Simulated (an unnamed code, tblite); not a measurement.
## Worked example: C2H3ClO + C2H8OSi2 → C2H4O2 + C2H7ClSi2

Species: C2H3ClO (acetyl chloride) `CC(=O)Cl`, singlet; C2H8OSi2 `C=C[SiH2][SiH2]O`, singlet; C2H4O2 (acetic acid) `CC(=O)O`, singlet; C2H7ClSi2 `C=C[SiH2][SiH2]Cl`, singlet. The partners trade Cl for OH: C–Cl and Si–OH bonds give way to C–OH and Si–Cl.

Shapes, held fixed at every level: PBE0-D4/def2-TZVP. Flexible molecules stand in one conformer, not always the lowest. Programs: unnamed code, tblite 0.8.0. The zero-point and thermal change to 298 K, harmonic and unscaled (PBE0-D4/def2-TZVP), is +4.9 kJ/mol.

At CCSD(T)/CBS estimate; 1 Eh = 2625.50 kJ/mol:

| species | energy (Eh) |
| --- | --- |
| C2H3ClO | -612.862926 |
| C2H8OSi2 | -734.265412 |
| C2H4O2 | -228.875292 |
| C2H7ClSi2 | -1118.274824 |

Q: Work out ΔH(298 K) of the reaction at this level.

A: 
1. Products less reactants: (-228.875292) + (-1118.274824) − [(-612.862926) + (-734.265412)] = -0.021778 Eh = -57.2 kJ/mol.
2. With the thermal change: -57.2 + (+4.9) = -52.3 kJ/mol.

Other levels give -95.7 (HF/def2-SVP) to -50.8 kJ/mol (MP2/def2-TZVPP). No measured value is set beside it here. The CBS estimate extrapolates MP2 from def2-TZVPP and def2-QZVPP and adds CCSD(T) − MP2 in the triple-zeta set, cores frozen.

The unnamed code was a development build.
